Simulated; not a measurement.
Species: At XL. Configuration: [Ar] 3d10 4s2 4p5.5 4d10 5d0.5 (fractional occupations, a model configuration). Method: Dirac Kohn-Sham, PBE, spin-unpolarised, spherical densities, point nucleus; open shells are shared between the two j in proportion to 2j + 1; computed with a radial shooting solver on a logarithmic mesh with Libxc functionals.

Normalised radial functions P(r) = r R(r) (large component), r in bohr:

```
   r/bohr * 4s1/2, o 4d5/2 (the largest magnitude, 2.06, reaches the edge; | marks zero, & curves that meet)
 0.001463                             o   *
 0.001676                             o    *
 0.001905                             o    *
 0.002165                             o    *
 0.002461                             o     *
 0.002797                             o     *
 0.003179                             o     *
 0.003642                             o      *
  0.00414                             o      *
 0.004705                             o      *
 0.005348                             o      *
 0.006078                             o      *
 0.006963                             o      *
 0.007914                             o      *
 0.008995                             o      *
  0.01022                             o     *
  0.01162                             o    *
  0.01331                             o   *
  0.01513                             |o*
   0.0172                             *o
  0.01954                           * |o
  0.02221                         *   | o
  0.02545                       *     | o
  0.02892                     *       |  o
  0.03287                   *         |   o
  0.03736                  *          |    o
  0.04246                  *          |     o
  0.04826                  *          |       o
  0.05529                     *       |         o
  0.06284                        *    |           o
  0.07142                            *|            o
  0.08118                             |    *         o
  0.09226                             |         *     o
   0.1057                             |             *o
   0.1201                             |             o *
   0.1365                             |          o    *
   0.1552                             |      o    *
   0.1764                             |o    *
   0.2021                       o  *  |
   0.2297                &            |
    0.261        * o                  |
   0.2967   *  o                      |
   0.3372  * o                        |
   0.3863    *o                       |
   0.4391        o*                   |
    0.499             o *             |
   0.5672                 o  *        |
   0.6446                      o *    |
   0.7326                         o * |
   0.8394                           o*|
    0.954                            o*
    1.084                             &
    1.232                             &
    1.401                             &
    1.605                             &
    1.824                             &
    2.073                             &
```

4s1/2: eigenvalue -2482.8 eV, 3 radial nodes at r = 0.0177, 0.0724, 0.192 bohr, <r> = 0.341 bohr, 90 % of the charge inside 0.484 bohr. 4d5/2: eigenvalue -1927.6 eV, 1 radial node at r = 0.180 bohr, <r> = 0.361 bohr, 90 % of the charge inside 0.527 bohr.

Run time: the run behind this took 0.12 s of wall time on one thread (processor not recorded).
